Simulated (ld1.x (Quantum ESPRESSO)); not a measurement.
**Pseudopotential generation for Lu: PAW, PBEsol, scalar-relativistic.**

- Element: Lu (Z = 71)
- Generator: ld1.x (Quantum ESPRESSO) 7.5
- Type: PAW
- Functional: PBEsol
- Relativity: scalar-relativistic
- Frozen core: [Xe]
- Valence charge: 17
- Reference configuration: 4f14 5d1 6s2 6p0
- Partial waves: 6s (bound): rcut 2.25, rcutus 2.95 bohr; 6s channel at 0.3 Ry: rcut 2.25, rcutus 2.95 bohr; 6p (bound, empty): rc 1.85 bohr; 6p channel at 4.45 Ry: rc 1.85 bohr; 5d (bound): rcut 2.60, rcutus 3.55 bohr; 5d channel at 0.25 Ry: rcut 2.60, rcutus 3.55 bohr; 4f (bound): rcut 0.55, rcutus 0.65 bohr; 4f channel at 0.5 Ry: rcut 0.55, rcutus 0.65 bohr
- Local potential: all-electron potential smoothed inside 2.40 bohr (lloc = -2)
- Core correction: Bessel-smoothed model core, default radius (core density twice the valence density)
- Augmentation charge: BESSEL, radius 0.55 bohr

All-electron outer shells of the reference configuration (PBEsol, scalar-relativistic, ld1.x):

```
shell  level (eV)  outermost node (bohr)  outermost maximum (bohr)
   5s      -61.09                   0.57                      1.04
   5p      -31.68                   0.61                      1.19
   4f       -9.65                      –                      0.47
   6s       -4.67                   1.41                      3.04
   5d       -1.77                   0.68                      1.84
   6p       -1.32                   1.73                      4.26
```

(1) Does this generation succeed?

Answers

(1) No. ld1.x (Quantum ESPRESSO) 7.5 stopped with "invmat: error in DGETRF": a PAW channel has rcut = rcutus, so it is not pseudised and its block of the matrix B = ⟨φ|χ⟩ is zero.

Cost: the run behind this lasted 0.2 s of wall time on one thread (processor not recorded).
